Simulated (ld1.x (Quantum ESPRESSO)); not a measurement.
Building the PAW potential for Tl (Z = 81) (PBE, scalar-relativistic).

ld1.x (Quantum ESPRESSO) 7.5 was run on this input:

```
&input
   title='Tl', zed=81., rel=1, dft='PBE', iswitch=3,
   config='[Xe] 4f14 5d10 6s1 6p0 6d-2',
   nld=3, rlderiv=2.25, eminld=-4.0, emaxld=5.0, deld=0.02
 /
 &inputp
   pseudotype=3, lpaw=.true., tm=.true., lloc=-1, rcloc=1.20,
   nlcc=.true., new_core_ps=.true.,
   which_augfun='PSQ', rmatch_augfun=0.95,
   file_pseudopw='Tl.UPF', file_wfcaegen='ae.wfc', file_wfcncgen='nc.wfc', file_beta='beta', file_chi='chi', file_wfcusgen='us.wfc'
 /
6
6S  1  0   1.00   0.00  1.20  1.60  0.0
6S  1  0   0.00  -1.20  1.20  1.60  0.0
6P  2  1   0.00   0.00  1.70  2.05  0.0
6P  2  1   0.00  -0.85  1.70  2.05  0.0
6D  3  2  -2.00   0.20  1.55  1.95  0.0
6D  3  2  -2.00   1.75  1.55  1.95  0.0
 &test
   configts(1)='6s1 6p0'
 /
```

Command:

```bash
ld1.x < Tl.in > Tl.out
```

Output (shortened: banner, matrices, multipoles, cross overlaps and the repeated all-electron block are left out):

```
[... start of the log left out ...]
      Core charge pseudized with two Bessel functions
      Integrated core pseudo-charge :   7.48
      Wfc-us  6S rcutus= 1.617  Estimated cut-off energy=    45.09 Ry
      Wfc-us  6S rcutus= 1.617  Estimated cut-off energy=    45.71 Ry
      Wfc-us  6P rcutus= 2.025  Estimated cut-off energy=    17.05 Ry
      Wfc-us  6P rcutus= 2.025  Estimated cut-off energy=    17.38 Ry
      Wfc-us  6D rcutus= 1.926  Estimated cut-off energy=    55.96 Ry
      Wfc-us  6D rcutus= 1.926  Estimated cut-off energy=    26.48 Ry

     Required augmentation: PSQ   radius:    0.950000

     Q pseudized with Bessel functions
     Expected ecutrho=     402.5545 due to l1=  2   l2=  2

     Estimated PAW energy = -756.950179 Ryd

     ------------------- End of pseudopotential generation -------------------

     Computing logarithmic derivative in   2.25200

       Warning: n=1, l=0 expected 0 nodes, found 1
       Setting wfc to zero for this iteration
       (This warning will only be printed once per wavefunction)

       Zero norm: self consistency problem; state:  1 (l=  0, j=0.0)
       Zero norm: self consistency problem; state:  1 (l=  0, j=0.0)
       Zero norm: self consistency problem; state:  1 (l=  0, j=0.0)

 %%%%%%%%%%%%%%%%%%%%%%%%%%%%%%%%%%%%%%%%%%%%%%%%%%%%%%%%%%%%%%%%%%%%%%%%%%%%%%
     Error in routine run_pseudo (1):
     Errors in PS-KS equation
 %%%%%%%%%%%%%%%%%%%%%%%%%%%%%%%%%%%%%%%%%%%%%%%%%%%%%%%%%%%%%%%%%%%%%%%%%%%%%%

     stopping ...
```

The run stopped because the pseudo-atom solver did not find the valence states with the expected number of nodes, which is the usual sign of a ghost state.

The run took about 0.53 s on one core of a shared server CPU.
